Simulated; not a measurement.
The multiplicity was assumed; other spin states weren't computed. The geometry has Oh symmetry (within 0.05 Å) and had no frequency check at the DFT level, so a distortion to lower symmetry isn't ruled out.

**(ClGeO1.5)8 cube (charge 0, multiplicity 1)**

These are PBE0-D3(BJ)/def2-SVP // PBE-D3(BJ)/def2-SVP values and carry that method's errors.

- HOMO: -9.74 eV
- dipole moment: 0.000 e·Å
- LUMO: -3.10 eV
- HOMO–LUMO gap: 6.64 eV
- vertical electron affinity (Delta-SCF): 1.96 eV
- total energy: -21193.2456 Ha

```xyz
28

Ge     2.3735     0.0000     1.6783
Ge     0.0000     2.3735     1.6783
Ge    -2.3735     0.0000     1.6783
Ge     0.0000    -2.3735     1.6783
Ge     2.3735     0.0000    -1.6783
Ge     0.0000     2.3735    -1.6783
Ge    -2.3735     0.0000    -1.6783
Ge     0.0000    -2.3735    -1.6783
O      1.4588     1.4588     2.0631
O      1.4588    -1.4588     2.0631
O      2.9177     0.0000     0.0000
O     -1.4588     1.4588     2.0631
O      0.0000     2.9177     0.0000
O     -1.4588    -1.4588     2.0631
O     -2.9177     0.0000     0.0000
O      0.0000    -2.9177     0.0000
O      1.4588     1.4588    -2.0631
O      1.4588    -1.4588    -2.0631
O     -1.4588     1.4588    -2.0631
O     -1.4588    -1.4588    -2.0631
Cl     4.1096     0.0000     2.9059
Cl     0.0000     4.1096     2.9059
Cl    -4.1096     0.0000     2.9060
Cl     0.0000    -4.1096     2.9060
Cl     4.1096     0.0000    -2.9060
Cl     0.0000     4.1096    -2.9060
Cl    -4.1096     0.0000    -2.9059
Cl     0.0000    -4.1096    -2.9059
```
